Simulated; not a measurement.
`F[SiH2]CC[SiH3]` + `OC(O)F` → `OC(F)O[SiH3]` + `CC[SiH2]F`  (ligand exchange at the Si–C bond)

Isolated molecules relaxed with PBE0-D4/def2-TZVP; ΔE leaves out vibrations. CCSD(T)/CBS is the MP2 limit (def2-TZVPP, def2-QZVPP) plus CCSD(T) − MP2 in def2-TZVPP, frozen cores. This one scheme is used for every species. DFT in def2-TZVPP. HSE06 is defined as in plane-wave codes. Each species was taken in one conformer, which may not be the lowest.

```tsv
level	ΔE (kJ/mol)
HSE06-D4	-92.5
ωB97M-V	-101.4
r2SCANh	-103.3
CCSD(T)/def2-TZVPP	-101.9
```

(1) What does CCSD(T)/CBS give? (An estimate is asked.)

Largest T1 diagnostic among the species: 0.012.

## Answers

(1) The program gave: -102.0 kJ/mol. The listed levels differ from it by 9.5, 0.6, -1.3, 0.1 kJ/mol.

In def2-TZVPP, CCSD(T) changes the Hartree–Fock value by +20.6 kJ/mol (the triples alone add +2.4 kJ/mol) and MP2 changes it by +18.5 kJ/mol. From BLYP to BHLYP (50 % exact exchange), in def2-TZVPP and without D4, ΔE moves by −5.6 kJ/mol. At CCSD(T), def2-SVP lies +3.6 kJ/mol from the extrapolated value and def2-TZVPP +0.1 kJ/mol.

CCSD(T)/CBS has its own doubt, a few kJ/mol and more with outer-core shells, so smaller differences from it don't rank the levels.

Wall-clock times of runs on species here (7 to 14 atoms): PBE0-D4/def2-TZVPP single point (4 runs), 1.6 to 3 s each on 2 to 4 threads; CCSD(T)/def2-TZVPP single point (4 runs), 7.5 s to 2.9 min each on 2 to 4 threads, plus one NVIDIA H100 GPU for one of the runs. They ran on various AMD EPYC and Arm Neoverse processors. The hosts and some GPUs were shared with other jobs. The program was a development build.
